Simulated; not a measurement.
C10H18NiO6⁺, that is cis-Ni(H2O)2(acac)2 with one electron fewer. The state is a quartet with charge 1. Geometry PBE-D4/def2-SVP, that of the neutral triplet; atoms count from 1.

| atom | x (Å) | y (Å) | z (Å) |
| --- | --- | --- | --- |
| Ni1 | 1.0389 | 0.2865 | -0.1479 |
| O2 | 2.9485 | -0.8940 | 0.1486 |
| H3 | 2.6480 | -1.2902 | -0.7086 |
| H4 | 2.5147 | -1.4661 | 0.8139 |
| O5 | 2.4907 | 1.8375 | -0.6766 |
| H6 | 3.2481 | 1.2697 | -0.4213 |
| H7 | 2.2573 | 2.2659 | 0.1805 |
| O8 | 0.1761 | -1.2411 | 0.8155 |
| C9 | -0.4834 | -1.0726 | 1.9000 |
| C10 | -1.3564 | -2.2421 | 2.3097 |
| C11 | -0.4550 | 0.0820 | 2.7215 |
| C12 | 0.3565 | 1.2235 | 2.5142 |
| C13 | 0.3189 | 2.3550 | 3.5190 |
| O14 | 1.1542 | 1.3850 | 1.5266 |
| H15 | -1.8498 | -2.0965 | 3.2886 |
| H16 | -2.1315 | -2.4031 | 1.5314 |
| H17 | -0.7447 | -3.1671 | 2.3388 |
| H18 | -1.0900 | 0.0756 | 3.6179 |
| H19 | -0.3251 | 2.1391 | 4.3915 |
| H20 | -0.0501 | 3.2732 | 3.0156 |
| H21 | 1.3483 | 2.5758 | 3.8687 |
| O22 | 1.2403 | -0.8070 | -1.8021 |
| C23 | 0.2948 | -0.9600 | -2.6564 |
| C24 | 0.5599 | -1.9800 | -3.7430 |
| C25 | -0.9259 | -0.2520 | -2.6498 |
| C26 | -1.3117 | 0.7521 | -1.7185 |
| C27 | -2.6405 | 1.4553 | -1.9198 |
| O28 | -0.6391 | 1.1484 | -0.7111 |
| H29 | -0.2796 | -2.0798 | -4.4552 |
| H30 | 1.4767 | -1.6958 | -4.3001 |
| H31 | 0.7625 | -2.9679 | -3.2794 |
| H32 | -1.6374 | -0.4818 | -3.4546 |
| H33 | -3.2544 | 1.0018 | -2.7200 |
| H34 | -2.4544 | 2.5209 | -2.1723 |
| H35 | -3.2055 | 1.4498 | -0.9655 |

Single mean-field runs in def2-TZVP are fitted with def2-universal-jkfit.

Question: Estimate the Mulliken populations of the heavy atoms from the PBE0/def2-TZVP orbitals of the program.

Answer: 
```csv
atom,charge (e),spin (α − β),d electrons
Ni1,0.52,1.74,8.40
O2,-0.54,0.04,–
O5,-0.55,0.04,–
O8,-0.40,0.17,–
C9,0.37,-0.05,–
C10,-0.37,0.01,–
C11,-0.35,0.30,–
C12,0.40,-0.04,–
C13,-0.40,0.01,–
O14,-0.40,0.16,–
O22,-0.41,0.19,–
C23,0.42,-0.05,–
C24,-0.40,0.00,–
C25,-0.35,0.38,–
C26,0.40,-0.07,–
C27,-0.38,0.01,–
O28,-0.35,0.21,–
```
Mulliken values depend strongly on the basis.

Question: Where does the spin sit?

Answer: Summed by element: Ni 1.74, O 0.81, H -0.04, C 0.48, of 3 unpaired in all. Largest on single atoms: Ni1 1.74, C25 0.38, C11 0.30.

Question: And the Mayer bond orders between heavy atoms (over 0.3)?

Answer: Ni1–O2 0.33 (2.26 Å); Ni1–O5 0.38 (2.19 Å); Ni1–O8 0.46 (2.00 Å); Ni1–O14 0.43 (2.01 Å); Ni1–O22 0.42 (1.99 Å); Ni1–O28 0.48 (1.97 Å); O8–C9 1.45 (1.28 Å); C9–C10 0.99 (1.52 Å); C9–C11 1.28 (1.42 Å); C11–C12 1.29 (1.42 Å); C12–C13 0.98 (1.51 Å); C12–O14 1.48 (1.28 Å); O22–C23 1.46 (1.28 Å); C23–C24 0.97 (1.51 Å); C23–C25 1.29 (1.41 Å); C25–C26 1.25 (1.42 Å); C26–C27 0.98 (1.52 Å); C26–O28 1.49 (1.27 Å).
